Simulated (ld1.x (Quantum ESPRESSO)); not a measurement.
Building the TM potential for U (PBE, scalar-relativistic).

Input for ld1.x (Quantum ESPRESSO) 7.5:

```
&input
   title='U', zed=92., rel=1, dft='PBE', iswitch=3,
   config='[Rn] 5f3 6d1 7s2 7p0',
   nld=4, rlderiv=4.10, eminld=-4.0, emaxld=5.0, deld=0.02
 /
 &inputp
   pseudotype=2, tm=.true., lloc=0,
   nlcc=.true., new_core_ps=.true.,
   file_pseudopw='U.UPF', file_wfcaegen='ae.wfc', file_wfcncgen='nc.wfc', file_beta='beta', file_chi='chi'
 /
4
6P  2  1   6.00   0.00  2.50  2.50  0.0
6D  3  2   1.00   0.00  2.75  2.75  0.0
5F  4  3   3.00   0.00  1.85  1.85  0.0
7S  1  0   2.00   0.00  3.80  3.80  0.0
 &test
   configts(1)='5f3 6p6 6d1 7s2 7p0'
 /
```

Command:

```bash
ld1.x < U.in > U.out
```

Output (shortened: banner, matrices, multipoles, cross overlaps and the repeated all-electron block are left out):

```
Program LD1 v.7.5
     --------------------------- All-electron run ----------------------------

     U
     scalar relativistic calculation

     atomic number is 92.00
     dft =PBE   lsd =0 sic =0 latt =0  beta=0.20 tr2=1.0E-14
     Exchange-correlation= PBE
                           (   1   4   3   4   0   0   0)
     mesh =1291 r(mesh) =  99.80432 a.u. xmin = -7.00 dx = 0.01250
     1 Ry =  13.60569312 eV, c = 137.03599908

     n l     nl                  e(Ry)          e(Ha)          e(eV)
     1 0     1S 1( 2.00)     -8533.9921     -4266.9960   -116110.8775
     2 0     2S 1( 2.00)     -1595.6238      -797.8119    -21709.5678
     2 1     2P 1( 6.00)     -1324.6349      -662.3175    -18022.5766
     3 0     3S 1( 2.00)      -402.8656      -201.4328     -5481.2661
     3 1     3P 1( 6.00)      -327.6829      -163.8414     -4458.3525
     4 0     4S 1( 2.00)      -102.6681       -51.3340     -1396.8701
     4 1     4P 1( 6.00)       -78.1238       -39.0619     -1062.9286
     3 2     3D 1(10.00)      -262.7084      -131.3542     -3574.3300
     5 0     5S 1( 2.00)       -22.8058       -11.4029      -310.2894
     5 1     5P 1( 6.00)       -15.2301        -7.6151      -207.2163
     4 2     4D 1(10.00)       -53.4993       -26.7496      -727.8950
     6 0     6S 1( 2.00)        -3.5175        -1.7588       -47.8585
     5 2     5D 1(10.00)        -7.2748        -3.6374       -98.9782
     4 3     4F 1(14.00)       -27.3988       -13.6994      -372.7802
     6 1     6P 1( 6.00)        -1.7080        -0.8540       -23.2387
     5 3     5F 1( 3.00)        -0.2456        -0.1228        -3.3418
     6 2     6D 1( 1.00)        -0.1709        -0.0855        -2.3253
     7 0     7S 1( 2.00)        -0.3112        -0.1556        -4.2336
     7 1     7P 1( 0.00)        -0.0845        -0.0422        -1.1493

     final scf error:  3.6E-15 reached in  33 iterations

     Etot =  -55958.130614 Ry,  -27979.065307 Ha, -761349.152877 eV

     Ekin =   65903.134796 Ry,   32951.567398 Ha,  896657.827872 eV
     Encl = -141740.367449 Ry,  -70870.183724 Ha,-1928475.942647 eV
     Eh   =   20822.796685 Ry,   10411.398343 Ha,  283308.581662 eV
     Exc  =    -943.694647 Ry,    -471.847323 Ha,  -12839.619764 eV

     normalization and overlap integrals

     s(1S/1S) =  1.000000  <r> =   0.0136  <r2> =    0.0003  r(max) =   0.0082
     s(2S/2S) =  1.000000  <r> =   0.0573  <r2> =    0.0039  r(max) =   0.0481
     s(2P/2P) =  1.000000  <r> =   0.0534  <r2> =    0.0035  r(max) =   0.0414
     s(3S/3S) =  1.000000  <r> =   0.1478  <r2> =    0.0250  r(max) =   0.1358
     s(3P/3P) =  1.000000  <r> =   0.1521  <r2> =    0.0269  r(max) =   0.1392
     s(4S/4S) =  1.000000  <r> =   0.3201  <r2> =    0.1156  r(max) =   0.3060
     s(4P/4P) =  1.000000  <r> =   0.3449  <r2> =    0.1350  r(max) =   0.3257
     s(3D/3D) =  1.000000  <r> =   0.1383  <r2> =    0.0224  r(max) =   0.1140
     s(5S/5S) =  1.000000  <r> =   0.6669  <r2> =    0.4969  r(max) =   0.6317
     s(5P/5P) =  1.000000  <r> =   0.7513  <r2> =    0.6332  r(max) =   0.7070
     s(4D/4D) =  1.000000  <r> =   0.3580  <r2> =    0.1474  r(max) =   0.3298
     s(6S/6S) =  1.000000  <r> =   1.4710  <r2> =    2.4165  r(max) =   1.3542
     s(5D/5D) =  1.000000  <r> =   0.8832  <r2> =    0.8857  r(max) =   0.8011
     s(4F/4F) =  1.000000  <r> =   0.3546  <r2> =    0.1472  r(max) =   0.2839
     s(6P/6P) =  1.000000  <r> =   1.8201  <r2> =    3.7309  r(max) =   1.6132
     s(5F/5F) =  1.000000  <r> =   1.4985  <r2> =    2.8566  r(max) =   1.0547
     s(6D/6D) =  1.000000  <r> =   3.2870  <r2> =   13.0207  r(max) =   2.4066
     s(7S/7S) =  1.000000  <r> =   4.0642  <r2> =   18.6888  r(max) =   3.5016
     s(7P/7P) =  1.000000  <r> =   6.1180  <r2> =   43.0587  r(max) =   4.9690

     ------------------------ End of All-electron run ------------------------

     --------------------- Generating NC pseudopotential ---------------------

      Generating local pot.: lloc=0, matching radius rcloc =   3.8000

      Computing core charge for nlcc:

       r > 1.21 : true rho core
      Core charge pseudized with two Bessel functions
      Integrated core pseudo-charge :  24.74

      Wfc   6P  rcut= 2.530  Using Troullier-Martins method

      Wfc   6D  rcut= 2.727  Using Troullier-Martins method

      Wfc   5F  rcut= 1.828  Using Troullier-Martins method

     ------------------- End of pseudopotential generation -------------------

     Computing logarithmic derivative in   4.09383
     Computing logarithmic derivative in   4.09383
     Computing the partial wave expansion
       no projector for channel:   0
     R is outside the sphere for l=    1 j= 0.00
     R is outside the sphere for l=    2 j= 0.00
     R is outside the sphere for l=    3 j= 0.00

     ---------------------- Testing the pseudopotential ----------------------

     U
     scalar relativistic calculation

     atomic number is 92.00   valence charge is 12.00
     dft =PBE   lsd =0 sic =0 latt =0  beta=0.20 tr2=1.0E-14
     mesh =1291 r(mesh) =  99.80432 xmin = -7.00 dx = 0.01250

     n l     nl             e AE (Ry)        e PS (Ry)    De AE-PS (Ry)
     4 3     5F   1( 3.00)       -0.24562       -0.24561       -0.00000
     2 1     6P   1( 6.00)       -1.70801       -1.70801        0.00000
     3 2     6D   1( 1.00)       -0.17091       -0.17091       -0.00000
     1 0     7S   1( 2.00)       -0.31116       -0.31116        0.00000
     3 1     7P   1( 0.00)       -0.08447       -0.06861       -0.01586  !

     eps = 5.4E-15  iter =  9

     Etot =  -55958.130614 Ry,  -27979.065307 Ha, -761349.152877 eV
     Etotps =  -131.721363 Ry,     -65.860681 Ha,   -1792.160440 eV

     Ekin =      43.032809 Ry,      21.516405 Ha,     585.491194 eV
     Encl =    -102.025443 Ry,     -51.012722 Ha,   -1388.126869 eV
     Ehrt =      60.615373 Ry,      30.307686 Ha,     824.714160 eV
     Ecxc =     -74.864049 Ry,     -37.432024 Ha,   -1018.577275 eV
     (Ecc =     -61.034289 Ry,     -30.517144 Ha,    -830.413804 eV)
     Epseu=     -58.480053 Ry,     -29.240026 Ha,    -795.661651 eV

     ---------------------- End of pseudopotential test ----------------------
```

Generation and configuration tests took about 1.9 s on one core of a shared server CPU.
